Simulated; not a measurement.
Consider the ligand exchange at the Si–C bond: `N[SiH2]C(N)[SiH3]` + `O[SiH3]` → `N[SiH2]O[SiH3]` + `NC[SiH3]`.

Isolated molecules relaxed with PBE0-D4/def2-TZVP; ΔE leaves out vibrations. CBS: MP2 limit from def2 TZ/QZ plus the TZ coupled-cluster correction, frozen cores. DFT in def2-TZVPP. Each species was taken in one conformer, which may not be the lowest.

```tsv
level	ΔE (kcal/mol)
r2SCAN	-30.4
PBE0	-29.6
```

What does CCSD(T)/CBS give? (Estimate.)

The calculation gave: -30.6 kcal/mol. The listed levels differ from it by 0.2, 1.0 kcal/mol.

Largest T1 diagnostic among the species: 0.011.

In def2-TZVPP, CCSD(T) changes the Hartree–Fock value by +7.7 kcal/mol (the triples alone add +1.3 kcal/mol) and MP2 changes it by +7.8 kcal/mol. The D4 term adds +1.8 kcal/mol with B3LYP and +1.0 kcal/mol with PBE0; it sums over pairs of atoms, weighted by their polarisabilities, and B3LYP, whose exchange is more repulsive, gets the larger term.

B3LYP here is the variant with VWN-RPA as its local correlation; programs differ in this.

CCSD(T)/CBS has its own doubt, a few kJ/mol and more with outer-core shells, so smaller differences from it don't rank the levels.

Wall times of runs on species here (6 to 15 atoms): PBE0-D4/def2-TZVPP single point (4 runs), 1 to 8.5 s each on 2 to 4 threads, plus one NVIDIA H100 GPU for one of the runs; PBE0-D4/def2-TZVP vibrational analysis (3 runs), 22 to 83 s each on 2 to 4 threads. They ran on AMD EPYC 7R13 or Arm Neoverse V2 (where recorded). Some hosts and some GPUs were shared, and the program was a development build.
